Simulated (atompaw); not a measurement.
How hard is this radium (Ra) PAW (atompaw) potential?

| Quantity | Value |
| --- | --- |
| Element | Ra (Z = 88) |
| Generator | atompaw 4.2.0.5 |
| Type | PAW |
| Functional | PBE |
| Relativity | scalar-relativistic |
| Frozen core | [Rn] |
| Valence charge | 2 |
| Reference configuration | 6d0 7s0.5 7p0 (charge +1.5) |
| Partial waves | 7s (bound): rc 3.00 bohr; 7s channel at 0.6 Ry: rc 3.00 bohr; 7p (bound, empty): rc 3.00 bohr; 7p channel at 3.55 Ry: rc 3.00 bohr; 6d (bound, empty): rc 3.00 bohr; 6d channel at 0.05 Ry: rc 3.00 bohr |
| Local potential | bessel scheme, radius 2.10 bohr |
| Core correction | smooth core density matched at 2.55 bohr |
| Augmentation charge | sinc compensation charge, radius 2.80 bohr; PAW radius 3.00 bohr; waves and projectors: custom rrkj gramschmidtortho |

The pseudo-atom Hamiltonian at the reference potential is diagonalised in spherical Bessel functions j_l(qr) that vanish at 20 bohr, with q² up to the cutoff. All-electron valence levels (Ry): 7s -0.7447, 7p -0.4924, 6d -0.6490.

How do the lowest levels (Ry) of each channel move with the cutoff, and are there ghosts?

```
cutoff (Ry)     s #1     s #2     p #1     p #2     d #1     d #2     f #1  Σ f·Δε (mRy)
          8  -2.3650  -0.7339  -1.4191  -0.4564  -0.6468  -0.2475  -0.2180           5.4
         10  -3.6455  -0.7437  -1.7861  -0.4843  -0.6486  -0.2479  -0.2188           0.5
         12  -3.9963  -0.7445  -1.9478  -0.4910  -0.6489  -0.2480  -0.2192           0.1
         15  -4.0482  -0.7446  -2.0066  -0.4923  -0.6489  -0.2480  -0.2193           0.1
        400  -4.0512  -0.7447  -2.0106  -0.4924  -0.6490  -0.2480  -0.2193           0.0
```

Result: ghost states, extra bound levels that the all-electron valence spectrum of the same l lacks: s at -55.1 eV, p at -27.4 eV (a true bound ghost makes a file unfit for plane-wave use); 10 mRy is reached at 8 Ry and 1 mRy at 10 Ry.

The atompaw run behind this took 9.6 s of wall time on one thread (processor not recorded).
